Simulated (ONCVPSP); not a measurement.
# Pseudopotential generation for Dy (Z = 66): ONCV, Wu-Cohen, scalar-relativistic.

```json
{
  "Element": "dysprosium",
  "Generator": "ONCVPSP 4.0.1",
  "Type": "optimised norm-conserving Vanderbilt (ONCV)",
  "Functional": "Wu-Cohen",
  "Relativity": "scalar-relativistic",
  "Frozen core": "[Kr] 4d10",
  "Valence charge": "20",
  "Reference configuration": "4f10 5s2 5p6 6s1 6p1",
  "Partial waves": "5s+6s: rc 2.50 bohr, ncon 3, nbas 7, qcut 5.6 1/bohr, 2 projectors; 5p+6p: rc 2.90 bohr, ncon 4, nbas 6, qcut 3.8 1/bohr, 2 projectors; d scattering state at 0.23 Ha: rc 3.15 bohr, ncon 4, nbas 9, qcut 3 1/bohr, 2 projectors, debl 1.7 Ha; 4f: rc 1.20 bohr, ncon 3, nbas 8, qcut 15.4 1/bohr, 2 projectors, debl 0.4 Ha",
  "Local potential": "polynomial inside 0.80 bohr (lpopt 4, dvloc0 -1 Ha)",
  "Core correction": "none"
}
```

All-electron outer shells of the reference configuration (Wu-Cohen, scalar-relativistic, ld1.x):

```csv
shell,level (eV),outermost node (bohr),outermost maximum (bohr)
4d,-154.38,0.26,0.53
5s,-50.45,0.63,1.16
5p,-26.85,0.67,1.33
4f,-4.58,–,0.54
6s,-4.54,1.57,3.44
6p,-1.78,1.91,4.70
```

(1) Does this generation succeed?

Results:

(1) No. ONCVPSP 4.0.1 stopped with "test_data: must have ncon+3 <= nbas <= ncon+5, l= 1": the input breaks a rule of the program on the basis size: nbas must lie between ncon + 3 and ncon + 5.

Run time: the ONCVPSP run behind this lasted 0.01 s of wall time on one thread (processor not recorded).
